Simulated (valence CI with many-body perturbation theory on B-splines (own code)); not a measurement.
# Pa XLII: key properties

Level of theory: relativistic CI+MBPT: four valence electrons over a frozen Dirac-Fock core [Kr] 4d10, radial functions for each j: 8 s, 8 p, 9 d, 9 f, 6 g, 3 h, 2 i, with the one-electron correlation potential Σ1, the two-electron term Σ2, the three-electron term Σ3, Breit, model QED; selected CI, second order for the rest, scaled by the run's own slope (own B-spline code, finite nucleus).

The last digits are not significant, and no measured levels were compared; by estimate large intervals hold to a few tenths of a per cent, small ones and those within an open d or f shell to about a per cent. Core correlation moves these levels by up to 8300 cm⁻¹, and in measured spectra 5 to 20 % of such shifts remained as error; rates that hang on mixing are uncertain with them. Only levels of the ground parity were solved; by the run's estimate the other parity begins above the list, which can be wrong where configurations are misplaced.

Levels are named by their leading jj configuration (3d3/2^4 stands for four electrons in 3d with j = 3/2), which in mixed levels can hold well under half, so a name can repeat and another be missing.

Rates and lifetimes use the calculated energies. Strong lines usually hold to 10 to 20 %, long lifetimes can be off by a factor of two.

(1) What is the ground level?

(2) Name the longest-lived excited levels whose lifetime is computed, and their main decay.

(3) How well does LS coupling describe the low levels?

(4) What is the ionisation energy?

## Answers

(1) (4f5/2^4) J=4, composition 49 % 4f⁴ ⁵I + 35 % 4f⁴ ³H + 6 % 4f⁴ ¹G, g = 0.736.

(2) (4f5/2^4) J=2 at 5.580 eV lives 29.4 s, mostly by E2 to (4f5/2^4) J=4; (4f5/2^3 4f7/2) J=8 at 16.339 eV lives 294 ms, mostly by M1 to (4f5/2^3 4f7/2) J=7; (4f5/2^4) J=0 at 16.420 eV lives 209 ms, mostly by E2 to (4f5/2^4) J=2.

(3) Among the lowest 20 levels the leading LS term, summed over configurations, holds 43 % on average. For single configurations the figures are 43 % in LS and 89 % in jj coupling. Terms mix most in the J = 4 level at 26.111 eV, where the leading one holds 26 %.

(4) 1905 eV; NIST lists 1910 ± 100 eV (theoretical).

Time and hardware: the calculation behind this took 3.5 min of wall time on one thread of Intel Xeon at 2.3 GHz. The host was shared with other jobs.
